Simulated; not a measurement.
Born–Oppenheimer molecular dynamics of C$_{3}$H$_{10}$O$_{2}$Si (16 atoms, charge 0, multiplicity 1). It goes on from the last frame of an earlier run, with new velocities.

Computed with RKS r2SCAN-D4/STO-3G.

```yaml
ensemble: NVT, Langevin thermostat
time_step: 2 fs
steps_asked: 120
set_temperature: 1000 K
friction: 0.005 /fs
seed: 277023
```

First frame:

```xyz
16
Properties=species:S:1:pos:R:3
C 0.605 -2.623 -0.490
C 0.818 -1.226 0.147
O -0.163 -0.283 -0.395
Si 0.036 1.258 0.352
C -1.180 2.345 -0.585
O -0.204 1.131 2.038
H -0.323 -3.101 -0.137
H 0.547 -2.546 -1.580
H 1.438 -3.298 -0.247
H 1.862 -0.888 -0.086
H 0.755 -1.303 1.268
H 1.405 1.748 0.196
H -2.223 2.203 -0.291
H -1.138 2.104 -1.641
H -0.962 3.417 -0.519
H -1.190 0.893 2.127
```

(1) What does the run give?

(2) What happens to the structure?

(3) How do temperature and energy run in time?

Answers

(1) The run went to its last step.

```json
{
 "steps done": "120",
 "time covered": "240 fs",
 "mean temperature over the second half": "800 K",
 "spread of the potential energy over the second half": "13.5 meV per atom",
 "mean potential energy of the second half above the start": "94.7 meV per atom"
}
```

The mean temperature of the second half is 20 % below the set value. A step of 2 fs is long for free X–H stretches (periods near 10 fs) and can bias their spread and the temperature. A run of 0.24 ps of so small a system gives no equilibrium averages. Limits of this set-up: minimal basis.

(2) The same pairs are bonded in the first frame and the last. Pairs count as bonded within 1.25 times the sum of covalent radii (0.12 Å more for H–H). This is one draw of velocities; another would differ in detail.

(3) 
```
time (fs)  T (K)  potential energy less start (eV)
      0.0    938                             0.000
     12.0    564                             1.242
     24.0    490                             1.392
     36.0    750                             1.303
     48.0    837                             1.334
     60.0    801                             1.224
     72.0    843                             1.369
     84.0    672                             1.416
     96.0    804                             1.496
    108.0    744                             1.769
    120.0    694                             1.724
    132.0    790                             1.569
    144.0    807                             1.482
    156.0    582                             1.996
    168.0   1049                             0.921
    180.0    737                             1.587
    192.0    751                             1.731
    204.0    739                             1.668
    216.0    858                             1.225
    228.0    908                             1.246
    240.0    862                             1.615
```

The run took 8.5 min on 1 thread of Arm Neoverse V1 (shared host), peak memory 0.22 GiB.
